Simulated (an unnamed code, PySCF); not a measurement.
C4H7NSi, SMILES C1=CCN=C[SiH2]1. Atoms are numbered in the order given.

```xyz
13

C     -1.2492    -1.0022     0.0000
C     -1.4671     0.3223     0.0000
Si    -0.0023     1.4602     0.0000
C      1.4380     0.2288     0.0000
N      1.3321    -1.0402     0.0000
C      0.0664    -1.7220     0.0000
H     -2.1091    -1.6875     0.0000
H     -2.5036     0.6767     0.0000
H      0.0619     2.3484     1.2034
H      0.0619     2.3484    -1.2034
H      2.4766     0.6086     0.0000
H      0.0817    -2.4140    -0.8644
H      0.0817    -2.4140     0.8644
```

Geometry optimised at PBE0-D3(BJ)/def2-SVP. The structure was generated by enumeration, and PubChem lists no compound with its InChIKey, so it may never have been made. The values are those of a single conformer.

Two levels are set side by side: PBE-D3(BJ)/def2-SVP (unnamed code) and PBE0-D3(BJ)/def2-SVP (unnamed code). Each level has its own optimised geometry; the coordinates shown are those of the second. Frequencies come from the Hessian of PySCF at each geometry. Differences are taken from unrounded values.

```json
[
 {"quantity": "mean bond length (Å)", "PBE0-D3(BJ)": "1.370"},
 {"quantity": "bond C1–C2 (Å)", "PBE0-D3(BJ)": "1.342"},
 {"quantity": "bond C1–C6 (Å)", "PBE0-D3(BJ)": "1.500"},
 {"quantity": "bond C2–Si3 (Å)", "PBE0-D3(BJ)": "1.855"},
 {"quantity": "bond Si3–C4 (Å)", "PBE0-D3(BJ)": "1.895"},
 {"quantity": "bond C4–N5 (Å)", "PBE0-D3(BJ)": "1.273"},
 {"quantity": "bond N5–C6 (Å)", "PBE0-D3(BJ)": "1.438"},
 {"quantity": "bond C1–H7 (Å)", "PBE0-D3(BJ)": "1.100"},
 {"quantity": "bond C2–H8 (Å)", "PBE0-D3(BJ)": "1.095"},
 {"quantity": "bond Si3–H9 (Å)", "PBE0-D3(BJ)": "1.497"},
 {"quantity": "bond Si3–H10 (Å)", "PBE0-D3(BJ)": "1.497"},
 {"quantity": "bond C4–H11 (Å)", "PBE0-D3(BJ)": "1.106"},
 {"quantity": "bond C6–H12 (Å)", "PBE0-D3(BJ)": "1.107"},
 {"quantity": "bond C6–H13 (Å)", "PBE0-D3(BJ)": "1.107"},
 {"quantity": "highest harmonic wavenumber (cm⁻¹)", "PBE0-D3(BJ)": "3187"},
 {"quantity": "mean harmonic wavenumber (cm⁻¹)", "PBE0-D3(BJ)": "1322"},
 {"quantity": "zero-point energy (kcal/mol)", "PBE0-D3(BJ)": "62.38"}
]
```

**Question.** What does PBE-D3(BJ) give, and how far is it from PBE0-D3(BJ)? (An estimate is asked for; the answer gives what the named calculation found.)

**Answer.** 
```tsv
quantity	PBE-D3(BJ)	PBE-D3(BJ) minus PBE0-D3(BJ)
mean bond length (Å)	1.380	0.010
bond C1–C2 (Å)	1.353	0.011
bond C1–C6 (Å)	1.507	0.008
bond C2–Si3 (Å)	1.865	0.010
bond Si3–C4 (Å)	1.906	0.011
bond C4–N5 (Å)	1.286	0.013
bond N5–C6 (Å)	1.448	0.011
bond C1–H7 (Å)	1.108	0.009
bond C2–H8 (Å)	1.104	0.008
bond Si3–H9 (Å)	1.508	0.011
bond Si3–H10 (Å)	1.508	0.011
bond C4–H11 (Å)	1.115	0.009
bond C6–H12 (Å)	1.117	0.010
bond C6–H13 (Å)	1.117	0.010
highest harmonic wavenumber (cm⁻¹)	3092	-95
mean harmonic wavenumber (cm⁻¹)	1273	-49
zero-point energy (kcal/mol)	60.05	-2.33
```

Exact exchange shortens and stiffens bonds; PBE has none. Differences between two approximate levels are no errors against the true value.
